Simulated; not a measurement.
Q: The meitnerium ion Mt6+ is in [Rn] 5f14 6d3. Calculated with a radial shooting solver on a logarithmic mesh with Libxc functionals: scalar-relativistic Kohn-Sham, PBE, spin-polarised, spherical densities, finite nucleus; Fermi nuclear charge, rms radius of each element as measured or else 0.836 A^(1/3) + 0.57 fm. Open shells are filled with parallel spins first. One electron is removed from 6p, 6d, 5f, 6s in turn, with full relaxation. Which removal costs least, and what does each cost?

A: 6d 80.260 eV; 6p 129.63 eV; 5f 135.27 eV; 6s 194.47 eV. The 6d electron leaves first.

Timing: 5 timed runs behind this took 0.32 to 0.36 s of wall time each (median 0.34 s), on one thread (processor not recorded).
